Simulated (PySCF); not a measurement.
**Sg⁶⁰⁺: ionisation energy**

Sg⁶⁰⁺ [Kr] 4d10 (1S) → Sg⁶¹⁺ [Kr] 4d9 (2D), as a difference of total energies. Calculation: PySCF 2.14, in an even-tempered Gaussian basis (18 s from 9.5 bohr⁻², ratio 2.5; 14 p from 12 bohr⁻², ratio 2.5; 8 d from 12 bohr⁻², ratio 2.5; 4 f from 59 bohr⁻², ratio 2.7; 3 g from 88 bohr⁻², ratio 2.7); the spin-free X2C one-electron Hamiltonian (Gaussian nucleus). Correlated levels: outer shells: [Ar] 3d10 frozen; virtual orbitals above 40 to 60 times the deepest correlated orbital energy dropped. The calculations carry no spin-orbit coupling.

```csv
method,ionisation energy (eV)
UHF,4142.4
LDA,4141.7
PBE,4141.8
PBE0,4142.6
r2SCAN,4143.4
MP2 (outer shells),4142.9
SCS-MP2 (outer shells),4142.8
```

A first-order spin-orbit estimate (lowest level to lowest level, LS coupling) adds -44.775 eV.

Breit and QED terms and the two-electron picture change are absent.

For comparison: 4095 ± 10 eV (theoretical estimate listed by NIST; NIST Atomic Spectra Database, ionization energies).
